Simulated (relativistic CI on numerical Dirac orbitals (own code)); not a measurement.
**Calculated levels, Mt61+**

Calculated at this level of theory: Dirac-Coulomb-Breit CI, orbitals from a KLI potential per configuration, model QED, unscaled Slater integrals (own radial code, finite nucleus).

CI space (outside the closed core [Ar] 3d10): 4s²4p⁶4d¹⁰4f², 4s²4p⁶4d⁹4f³, 4s²4p⁵4d¹⁰4f³, 4s²4p⁶4d¹⁰4f5s, 4s²4p⁶4d¹⁰4f5p, 4s²4p⁶4d¹⁰5s², 4s4p⁶4d¹⁰4f³, 4s²4p⁶4d⁹4f²5s, 4s²4p⁶4d¹⁰5s5p, 4s²4p⁶4d¹⁰4f5d, 4s²4p⁶4d⁹4f²5p, 4s²4p⁶4d¹⁰4f5f, 4s²4p⁶4d¹⁰4f5g, 4s²4p⁶4d¹⁰5p5d, 4s²4p⁵4d¹⁰4f²5s, 4s²4p⁶4d¹⁰4f6s, 4s²4p⁶4d¹⁰4f6p, 4s²4p⁶4d¹⁰4f6d, 4s²4p⁶4d¹⁰4f6g, 4s4p⁶4d¹⁰4f5s², 4s²4p⁶4d¹⁰4f7s, 4s²4p⁶4d¹⁰5s5d, 4s²4p⁶4d⁹5s²5d, 4s²4p⁶4d¹⁰5p², 4s²4p⁶4d⁹5s5p², 4s²4p⁶4d¹⁰5d², 4s²4p⁶4d⁹5s5d². Double excitations out of closed p, d and f shells are left out; levels of such configurations are missing from the list, as are those of other unlisted configurations, and high levels can miss mixing partners.

The lowest level is 4s²4p⁶4d¹⁰4f² ³H4, with 78 % of that term; Hund's rules for 4s²4p⁶4d¹⁰4f² give ³H with J = 4, in agreement.

```tsv
No.	Configuration	Term	J	E (10³ cm⁻¹)	%	Landé g	Lifetime (s)
1	4s²4p⁶4d¹⁰4f²	³H	4	0.0	78	0.838	
2	4s²4p⁶4d¹⁰4f²	³F	2	51.9	65	0.798	3.23e+01
3	4s²4p⁶4d¹⁰4f²	³P	0	188.2	69		6.79e-02
4	4s²4p⁶4d¹⁰4f²	³H	5	311.4	100	1.023	1.62e-06
5	4s²4p⁶4d¹⁰4f²	¹G	4	336.7	43	1.049	4.95e-06
6	4s²4p⁶4d¹⁰4f²	³F	3	341.3	100	1.073	2.37e-06
7	4s²4p⁶4d¹⁰4f²	¹I	6	402.2	72	1.036	2.13e-04
8	4s²4p⁶4d¹⁰4f²	³P	2	406.1	52	1.160	2.92e-06
9	4s²4p⁶4d¹⁰4f²	³P	1	444.7	100	1.491	3.63e-06
10	4s²4p⁶4d¹⁰4f²	³H	6	653.7	72	1.110	1.35e-06
11	4s²4p⁶4d¹⁰4f²	³F	4	661.6	59	1.132	1.30e-06
12	4s²4p⁶4d¹⁰4f²	¹D	2	736.1	48	1.177	1.24e-06
13	4s²4p⁶4d¹⁰4f²	¹S	0	873.0	69		7.73e-07
14	4s²4p⁶4d⁹4f³	⁵H°	4	3043.9	22	0.914	1.85e-10
15	4s²4p⁶4d⁹4f³	⁵H°	3	3056.7	36	0.752	1.50e-10
16	4s²4p⁶4d⁹4f³	⁵G°	2	3066.1	64	0.468	2.57e-10
17	4s²4p⁶4d⁹4f³	³H°	5	3072.4	23	0.934	1.48e-10
18	4s²4p⁶4d⁹4f³	³L°	7	3094.0	34	0.952	1.58e-08
19	4s²4p⁶4d⁹4f³	³K°	6	3094.9	25	0.944	1.26e-08
20	4s²4p⁶4d⁹4f³	³D°	2	3104.8	29	1.142	1.36e-10
21	4s²4p⁶4d⁹4f³	³P°	1	3125.4	27	1.238	1.07e-10
22	4s²4p⁶4d⁹4f³	³G°	4	3144.4	27	1.030	8.54e-10
23	4s²4p⁶4d⁹4f³	³F°	3	3164.0	25	1.097	5.08e-10
24	4s²4p⁶4d⁹4f³	⁵D°	0	3190.1	49		1.22e-09
25	4s²4p⁶4d⁹4f³	³F°	3	3235.4	23	1.023	1.07e-09
26	4s²4p⁶4d⁹4f³	³H°	5	3242.0	25	1.006	2.31e-09
27	4s²4p⁶4d⁹4f³	³P°	1	3253.4	24	1.347	2.39e-10
28	4s²4p⁶4d⁹4f³	³D°	2	3265.5	22	1.085	1.67e-09
29	4s²4p⁶4d⁹4f³	³G°	4	3274.0	22	1.012	1.29e-09
30	4s²4p⁶4d⁹4f³	⁵H°	5	3335.7	39	1.077	4.67e-10
```

Energies count from the lowest computed level; ° marks odd parity; lifetimes are radiative, by E1, M1, E2, M2, E3 decay to levels of this space only.

The mean weight of the leading LS term, summed over parents, in these 30 levels is 48 %, and that of the leading jj configuration (from the same eigenvectors) 97 %, so jj coupling describes them better and the LS labels are nominal.

At this charge energies of transitions that change n are usually good to better than 1 %, and those within a shell (Δn = 0) to a few per cent.

LS names give the leading component of a level, which can be under half, so a name can repeat, a term be missing and a line seem to break the LS rules.

The calculation behind this took 3.4 s of wall time on one thread of Intel Xeon Platinum 8488C (Sapphire Rapids). The host was shared, so the time is rough.
